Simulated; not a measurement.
Question: The mean radii <r> (bohr) of the occupied orbitals of an atom or ion are listed with their occupations. Calculated with a radial shooting solver on a logarithmic mesh with Libxc functionals: Dirac Kohn-Sham, BLYP, spin-unpolarised, spherical densities, finite nucleus; Fermi nuclear charge, rms radius of each element as measured or else 0.836 A^(1/3) + 0.57 fm.

| orbital | occ. | <r> |
|---|---|---|
| 1s1/2 | 2 | 0.008990 |
| 2s1/2 | 2 | 0.03680 |
| 2p1/2 | 2 | 0.02800 |
| 2p3/2 | 4 | 0.04237 |
| 3s1/2 | 2 | 0.09839 |
| 3p1/2 | 2 | 0.09028 |
| 3p3/2 | 4 | 0.1159 |
| 3d3/2 | 4 | 0.09850 |
| 3d5/2 | 6 | 0.1053 |
| 4s1/2 | 2 | 0.2113 |
| 4p1/2 | 2 | 0.2060 |
| 4p3/2 | 4 | 0.2522 |
| 4d3/2 | 4 | 0.2431 |
| 4d5/2 | 6 | 0.2549 |
| 4f5/2 | 6 | 0.2337 |
| 4f7/2 | 8 | 0.2392 |
| 5s1/2 | 2 | 0.4150 |
| 5p1/2 | 2 | 0.4190 |
| 5p3/2 | 4 | 0.5071 |
| 5d3/2 | 4 | 0.5307 |
| 5d5/2 | 6 | 0.5556 |
| 6s1/2 | 2 | 0.8250 |
| 6p1/2 | 2 | 0.8673 |
| 5f5/2 | 6 | 0.6201 |
| 5f7/2 | 8 | 0.6345 |
| 6p3/2 | 4 | 1.081 |
| 6d3/2 | 4 | 1.310 |
| 6d5/2 | 6 | 1.398 |
| 7s1/2 | 2 | 1.891 |
| 7p1/2 | 2 | 2.221 |
| 7p3/2 | 3 | 3.206 |

Name the element and its charge. Open shells, if any, fill j = l - 1/2 first.

Answer: Z = 117, tennessine, charge 0: Ts in [Rn] 5f14 6d10 7s2 7p5. The 1s radius gives Z: for a bare nucleus <r> = (2 gamma + 1)/(2Z) with gamma = sqrt(1 - (Z/c)^2), 0.008723 bohr for Z = 117, and screening makes it slightly larger (0.008990 here). The occupations add up to 117, and the charge is Z minus that.

The calculation behind this took 0.28 s on one thread (processor not recorded).
